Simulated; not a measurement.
Results of a calculation; reference values are marked as such.
Problem. All-electron atom: Bh I in [Rn] 5f14 6d5 7s2 (the NIST ground configuration). Level of theory: Dirac Kohn-Sham, BLYP, spin-unpolarised, spherical densities, finite nucleus; open shells are shared between the two j in proportion to 2j + 1; Fermi nuclear charge, rms radius 5.97 fm (estimated from 0.836 A^(1/3) + 0.57 fm) (a radial shooting solver on a logarithmic mesh with Libxc functionals).

Spin-orbit splittings of the eigenvalues, e(l+1/2) - e(l-1/2), with zeta = 2 splitting/(2l+1) and mean radii in bohr:

| shell | occ. | splitting (eV) | zeta (eV) | <r> j=l-1/2 | <r> j=l+1/2 |
|---|---|---|---|---|---|
| 2p | 6 | 8392 | 5595 | 0.03454 | 0.04705 |
| 3p | 6 | ? | ? | 0.1074 | 0.1297 |
| 3d | 10 | 362.4 | 145.0 | 0.1108 | 0.1171 |
| 4p | 6 | 561.1 | 374.1 | 0.2446 | 0.2860 |
| 4d | 10 | 94.88 | 37.95 | 0.2780 | 0.2894 |
| 4f | 14 | 27.35 | 7.814 | 0.2696 | 0.2749 |
| 5p | 6 | 154.4 | 102.9 | 0.5078 | 0.5919 |
| 5d | 10 | 22.36 | 8.944 | 0.6345 | 0.6613 |
| 5f | 14 | 4.085 | 1.167 | 0.8220 | 0.8444 |
| 6p | 6 | 27.64 | 18.43 | 1.147 | 1.405 |
| 6d | 5 | 1.638 | 0.6551 | 2.100 | 2.320 |

Estimate the 3p splitting.

Solution. 2008 eV (zeta = 1338 eV).

Run time: the calculation behind this needed 0.24 s of wall time on one thread (processor not recorded).
